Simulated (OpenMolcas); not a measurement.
# Pa4+: ligand-field states by method

Pa4+ with 6 ligands (fluoride) in tetragonal octahedral coordination (D4h) at 2.21 Å, the axial distance 2.276 Å. A charge of +0.333 e stands 2.4 Å behind each ligand. Ligand basis ANO-RCC-VDZP.

```
Program             : OpenMolcas 26.06
Basis               : ANO-RCC-VDZP [8s7p5d3f1g]
Scalar Hamiltonian  : DKH2, point nucleus
Active space        : 1 electron in 7 orbitals (5f)
State averaging     : 2S+1 = 2 odd, 7 roots
Spin-orbit coupling : state interaction with AMFI integrals over the reference wave functions
```

I. CASSCF
II. SS-CASPT2, IPEA 0.25 Eh, imaginary shift 0.1 Eh (closed shells correlated: 6s 6p and the ligand valence shells)

Spin-free states (labels of D4, the rotations of D4h) in cm-1, each column counted from its own energy of the first state listed:

```
State  Degeneracy     I    II
  2B1           1     0     0
   2E           2  2295  2190
  2B2           1  2520  2730
  2A2           1  6122  6570
   2E           2  6853  7040
```

From I to II, I's first state of the same spin (2E) moves from 2295 to 2190 cm-1, by about -100 cm-1.

With spin-orbit coupling the lowest J multiplet is 3384 (I), 3516 (II) cm-1 wide, a factor of 1.04 from I to II.

χT at 300 K: I 0.18, II 0.17 cm3 K/mol.

Over all roots computed the reference weight is 0.71 in II; a low but even weight reflects the number of correlated electrons. Splittings of an f shell from a small cluster at a set distance can be off by tens of per cent, mostly too small (holds for II). No measured value stands beside these numbers; the geometry was imposed, not optimised, and the real ion may take another.

Cost: of two timed runs behind this (inputs of 7 atoms), the shorter took 15 s of wall time and the longer 24 s, on one thread of Arm Neoverse V2. Launch command: `OMP_NUM_THREADS=1 MOLCAS_MEM=2457 MOLCAS_PROJECT=a pymolcas a.inp > a.log`. The hosts were shared with other jobs.
